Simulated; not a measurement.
Reaction (substitution at a C–Ge bond): `C#CC[CH2][GeH3]` + NH₃ → `C#CCCN` + GeH₄

Gas-phase electronic energies from the program, PBE0-D4/def2-TZVP geometries. CCSD(T)/CBS adds triple-zeta CCSD(T) − MP2 to the extrapolated MP2 energy (def2 sets, frozen cores). This one scheme is used for every species. DFT in def2-TZVPP. For Ge outer-core shells are correlated without core-valence functions, which leaves a few kJ/mol of doubt a bond. Scalar relativity is left out up to krypton. Each species was taken in one conformer, which may not be the lowest.

`C#CC[CH2][GeH3]`:

Cartesian coordinates in Å:
```
C 1.725 -1.181 2.398
C 1.351 -0.716 1.356
C 0.864 -0.154 0.107
C -0.653 0.046 0.103
Ge -1.317 0.800 -1.581
H 2.064 -1.593 3.319
H 1.372 0.800 -0.073
H 1.160 -0.814 -0.716
H -0.944 0.711 0.920
H -1.156 -0.908 0.278
H -2.844 0.975 -1.524
H -0.961 -0.136 -2.751
H -0.663 2.170 -1.836
```

NH₃:

Z-matrix (Å, degrees):
```
N
H 1 1.013
H 1 1.013 2 107.1
H 1 1.013 2 107.1 3 -114.5
```

`C#CCCN`:

```xyz
12

C     1.043    0.042   -2.609
C     0.891    0.170   -1.425
C     0.673    0.314    0.003
C    -0.716   -0.149    0.435
N    -0.873    0.048    1.865
H     1.186   -0.067   -3.658
H     0.806    1.358    0.301
H     1.434   -0.263    0.542
H    -0.864   -1.185    0.099
H    -1.463    0.460   -0.081
H    -1.828   -0.129    2.148
H    -0.289   -0.599    2.381
```

GeH₄:

Z-matrix (Å, degrees):
```
Ge
H 1 1.534
H 1 1.534 2 109.5
H 1 1.534 2 109.5 3 -120.0
H 1 1.534 2 109.5 3 120.0
```

```tsv
level	ΔE (kcal/mol)	difference from CCSD(T)/CBS
PBE-D4	12.0	-1.8
r2SCAN-D4	12.1	-1.7
ωB97X-V	11.2	-2.6
B2PLYP	12.0	-1.8
PBE	11.3	-2.5
PBE0	11.3	-2.5
SCS-MP2/def2-TZVPP	13.3	-0.5
SCS-MP2/def2-QZVPP	13.6	-0.2
HF/CBS(def2)	8.9	-4.9
CCSD/CBS(def2)	13.4	-0.4
CCSD(T)/CBS	13.8	0
```

Largest T1 diagnostic among the species: 0.012.

The D4 term adds +1.0 kcal/mol with B3LYP and +0.6 kcal/mol with PBE0; it sums over pairs of atoms, weighted by their polarisabilities, and B3LYP, whose exchange is more repulsive, gets the larger term. In def2-TZVPP, CCSD(T) changes the Hartree–Fock value by +3.9 kcal/mol (the triples alone add +0.4 kcal/mol) and MP2 changes it by +5.5 kcal/mol.

B3LYP here is the variant with VWN-RPA as its local correlation; programs differ in this.

CCSD(T)/CBS has its own doubt, a few kJ/mol and more with outer-core shells, so smaller differences from it don't rank the levels.

Wall-clock times of runs on species here (4 to 13 atoms): PBE0-D4/def2-TZVPP single point (4 runs), 0.46 to 3.8 s each on 2 to 4 threads, plus one NVIDIA H100 GPU for one of the runs; wB97X-V/def2-TZVPP single point (4 runs), 1.9 to 11 s each on 2 to 4 threads, plus one NVIDIA H100 GPU for one of the runs; PBE0-D4/def2-TZVP relaxation (4 runs), 2.4 to 28 s each on 2 to 4 threads, plus one NVIDIA H100 GPU for one of the runs; CCSD(T)/def2-QZVPP single point (2 runs), 10 to 33 s each on 2 threads. They ran on AMD EPYC 7R13 or Arm Neoverse N1 (where recorded). Some hosts and some GPUs were shared with other jobs. The program was a development build.
